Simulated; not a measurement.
Fe4+, 22 electrons, occupied as [Ar] 3d4 (the NIST ground configuration).

Calculated with a radial shooting solver on a logarithmic mesh with Libxc functionals: Dirac Kohn-Sham, PBE, spin-unpolarised, spherical densities, point nucleus; open shells fill j = l - 1/2 first.

Energy parts (eV):
total: -34514.058
kinetic: 34999.555
electron-nucleus: -81294.232
Hartree: 13246.901
exchange-correlation: -1466.283

Orbitals (lengths in bohr, moments of r in powers of bohr):
| orbital | occ. | eigenvalue (eV) | <r^2> |
|---|---|---|---|
| 1s1/2 | 2 | -7058.039 | 0.004596 |
| 2s1/2 | 2 | -881.1134 | 0.08405 |
| 2p1/2 | 2 | -768.1196 | 0.06707 |
| 2p3/2 | 4 | -755.6449 | 0.06869 |
| 3s1/2 | 2 | -152.3698 | 0.7266 |
| 3p1/2 | 2 | -118.9635 | 0.7945 |
| 3p3/2 | 4 | -117.3250 | 0.8100 |
| 3d3/2 | 4 | -63.4377 | 1.044 |
| 3d5/2 | 0 | -63.2387 | 1.051 |
| 4s1/2 | 0 | -43.7678 | 4.851 |
| 4p1/2 | 0 | -35.6267 | 5.976 |
| 4p3/2 | 0 | -35.3834 | 6.052 |

The highest occupied level is 3d3/2 at -63.438 eV. For comparison, the ionisation energy in NIST's Atomic Spectra Database is 75.0 eV (semi-empirical). In exact Kohn-Sham theory the highest level is minus the ionisation energy, but local and semilocal functionals leave it too shallow, through self-interaction and a potential that decays too fast; potentials with the right tail come closer.

Beside tabulated values, note that spin-unpolarised runs miss the spin-polarisation part of the exchange energy of open shells.

The run behind this needed 0.09 s on one thread of Arm Neoverse V2. The host was shared with other jobs.
